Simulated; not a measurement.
Values are calculated unless marked as measured or tabulated.
Valence configurations of Sg II (all share [Rn]). Code: a radial shooting solver on a logarithmic mesh with Libxc functionals. Model: Dirac Kohn-Sham, PBE, spin-unpolarised, spherical densities, point nucleus; open shells are shared between the two j in proportion to 2j + 1. Energies are relative to 5f14 6d3 7s2; eigenvalues in eV.

| valence | E (eV) | e(5f5/2) | e(5f7/2) | e(6d3/2) | e(6d5/2) | e(7p1/2) |
|---|---|---|---|---|---|---|
| 5f14 6d3 7s2 | 0.000 | -40.373 | -36.674 | -12.790 | -11.198 | - |
| 5f14 6d3.5 7s1.5 | 1.249 | -39.569 | -35.872 | -12.295 | -10.745 | - |
| 5f14 6d4 7s1 | 2.577 | -38.799 | -35.104 | -11.821 | -10.312 | - |
| 5f14 6d2 7s2 7p1 | 5.315 | -43.944 | -40.240 | -15.351 | -13.606 | -10.094 |
| 5f13.5 6d3.5 7s2 | 13.770 | -43.263 | -39.501 | -13.473 | -11.775 | - |
| 5f14 6d3 7p2 | 14.767 | -43.959 | -40.257 | -15.691 | -13.966 | -10.528 |
| 5f13.5 6d4 7s1.5 | 14.851 | -42.426 | -38.666 | -12.953 | -11.297 | - |
| 5f13.5 6d3 7s2 7p0.5 | 16.534 | -45.065 | -41.301 | -14.785 | -13.010 | -9.551 |
| 5f13.5 6d4 7s1 7p0.5 | 18.446 | -43.341 | -39.581 | -13.718 | -12.029 | -9.103 |
| 5f13 6d3 7s2 7p1 | 35.070 | -49.838 | -46.007 | -16.823 | -14.866 | -10.405 |

NIST lists [Rn] 5f14 6d3 7s2 as the ground configuration; this level of theory agrees among the configurations tried. The energies are those of spherical spin-averaged densities, not of single terms.

Cost: 10 timed runs behind this took 0.24 to 0.27 s of wall time each (median 0.26 s), on one thread (processor not recorded).
